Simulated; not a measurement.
Consider the substitution at a C–S bond: `CSCF` + `OC(Cl)I` → `COC(Cl)I` + `FCS`.

Gas-phase electronic energies from the program, PBE0-D4/def2-TZVP geometries. CCSD(T)/CBS adds triple-zeta CCSD(T) − MP2 to the extrapolated MP2 energy (def2 sets, frozen cores). DFT in def2-TZVPP. B3LYP here is the variant with VWN-RPA as its local correlation; programs differ in this. HSE06 is defined as in plane-wave codes. Elements past krypton have def2 core potentials. For I outer-core shells are correlated without core-valence functions, which leaves a few kJ/mol of doubt a bond. One conformer a species, not always the lowest.

```
         level  ΔE (kJ/mol)
        B97M-V         46.3
    r2SCANh-D4         51.6
          PBE0         52.1
         B3LYP         46.5
         HSE06         52.3
     CAM-B3LYP         43.0
 HF/def2-QZVPP         38.2
MP2/def2-QZVPP         50.1
```

**Question.** What does CCSD(T)/CBS give? (An estimate is asked.)

**Answer.** The calculation gave: +47.2 kJ/mol. The listed levels differ from it by -0.9, 4.4, 4.9, -0.7, 5.1, -4.2, -9.0, 2.9 kJ/mol.

**Question.** What do rigid-rotor, harmonic-oscillator terms from PBE0-D4/def2-TZVP frequencies (298.15 K, 1 bar) make of the CCSD(T)/CBS value? (Best estimate.)

**Answer.** The program gave: ΔZPE = -4.3 kJ/mol, ΔH = +42.9 kJ/mol, ΔS = -4 J/(mol·K), ΔG = +44.2 kJ/mol.

Largest T1 diagnostic among the species: 0.011.

At CCSD(T), def2-SVP lies −14.8 kJ/mol from the extrapolated value and def2-TZVPP −4.9 kJ/mol. From BLYP to BHLYP (50 % exact exchange), in def2-TZVPP and without D4, ΔE moves by −3.5 kJ/mol. Leaving LDA and LC-ωPBE aside and taking each functional with its dispersion term where it has one, the values, not all of them listed here, spread over 11.0 kJ/mol, from CAM-B3LYP-D4 to revPBE-D4. LDA lies −3.4 kJ/mol from PBE without D4.

CCSD(T)/CBS has its own doubt, a few kJ/mol and more with outer-core shells, so smaller differences from it don't rank the levels.

Wall-clock times of runs on species here (6 to 9 atoms): revPBE-D4/def2-TZVPP single point (4 runs), 1.1 to 2.6 s each; LC-wPBE/def2-TZVPP single point (4 runs), 1.4 to 3.2 s each; CCSD(T)/def2-SVP single point (4 runs), 0.75 to 9 s each; r2SCANh-D4/def2-TZVPP single point (4 runs), 2.6 to 7 s each; PBE0-D4/def2-TZVP relaxation (4 runs), 13 to 36 s each; PBE0-D4/def2-TZVP vibrational analysis (4 runs), 38 s to 2.7 min each. They ran on 2 to 4 threads of Arm Neoverse V1. The hosts were shared, so the times are rough. The program was a development build.
